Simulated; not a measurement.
Question: All-electron atom: Lr VI in [Rn] 5f12. Calculated with a radial shooting solver on a logarithmic mesh with Libxc functionals: Dirac Kohn-Sham, PBE, spin-unpolarised, spherical densities, point nucleus; open shells are shared between the two j in proportion to 2j + 1. Some entries of the table are withheld. Estimate them.

orbital,occ.,eigenvalue (eV),<r> (bohr)
1s1/2,2,-153912.5,0.01138
2s1/2,2,-30117.91,0.04689
2p1/2,2,-29118.36,0.03730
2p3/2,4,-22272.22,0.04918
3s1/2,2,(1),(2)
3p1/2,2,(3),0.1149
3p3/2,4,(4),0.1361
3d3/2,4,-5172.091,(5)
3d5/2,6,-4868.689,(6)
4s1/2,2,-2189.614,0.2651
4p1/2,2,-1982.055,0.2619
4p3/2,4,-1535.307,0.3018
4d3/2,4,(7),0.2947
4d5/2,6,(8),0.3059
4f5/2,6,-726.6101,0.2872
4f7/2,8,-704.6747,0.2925
5s1/2,2,-561.8364,0.5346
5p1/2,2,-475.0560,(9)
5p3/2,4,-356.0573,(10)
5d3/2,4,-231.8936,0.6836
5d5/2,6,-214.4033,0.7106
6s1/2,2,-130.5453,1.143
6p1/2,2,-102.9659,1.246
6p3/2,4,-81.5821,1.465
5f5/2,5.14286,-75.0297,0.9163
5f7/2,6.85714,-72.1039,0.9393

Answer: 
(1) 3s1/2 eigenvalue (eV): -7911.175
(2) 3s1/2 <r> (bohr): 0.1231
(3) 3p1/2 eigenvalue (eV): -7462.430
(4) 3p3/2 eigenvalue (eV): -5838.529
(5) 3d3/2 <r> (bohr): 0.1165
(6) 3d5/2 <r> (bohr): 0.1225
(7) 4d3/2 eigenvalue (eV): -1219.818
(8) 4d5/2 eigenvalue (eV): -1142.224
(9) 5p1/2 <r> (bohr): 0.5493
(10) 5p3/2 <r> (bohr): 0.6316

Cost: the run behind this took 0.28 s on one thread (processor not recorded).
